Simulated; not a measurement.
Molecule: C2H11N2Si, net charge 1, singlet state. It need not be the lowest isomer of its formula. 
Geometry from a B3LYP-D3(BJ)/def2-TZVP optimisation:
SMILES: C[Si](C)(N)[NH3+]
```xyz
16

Si     0.0812     0.1245    -0.1111
C      1.5930    -0.8377    -0.5471
C     -1.2594     0.2921    -1.3666
N     -0.7610    -1.0557     1.1934
N      0.3918     1.5360     0.7538
H      2.2749    -0.9406     0.3001
H      2.1356    -0.3209    -1.3417
H      1.3514    -1.8372    -0.9146
H     -2.1363     0.8066    -0.9671
H     -1.5796    -0.6762    -1.7566
H     -0.8937     0.8790    -2.2119
H     -1.0134    -1.9689     0.8128
H     -1.6133    -0.6360     1.5668
H     -0.2190     2.3381     0.7495
H      1.2814     1.7438     1.1805
H     -0.1427    -1.2185     1.9893
```
Charge +1, spin multiplicity 1.

Basis-set convergence of Hartree-Fock and CCSD(T) correlation energies (hartree) with the program. Correlated levels leave the core frozen unless marked. No spin-orbit coupling. Non-relativistic.

```
basis        functions       E(HF)  E(corr, CCSD(T))
-----------  ---------  ----------  ----------------
cc-pV(D+d)Z        134  -479.87240          -0.82189
cc-pV(T+d)Z        313  -479.95376          -0.99983
cc-pV(Q+d)Z        614  -479.97047          -1.05411
```

Extrapolating the two largest sets (X = 3 and 4) as X^-3: E(corr) = (64·(-1.05411) - 27·(-0.99983))/37 = -1.0937 Eh, an estimate of the basis-set limit. The largest set recovers 96.4 % of it, the smallest 75.1 %.
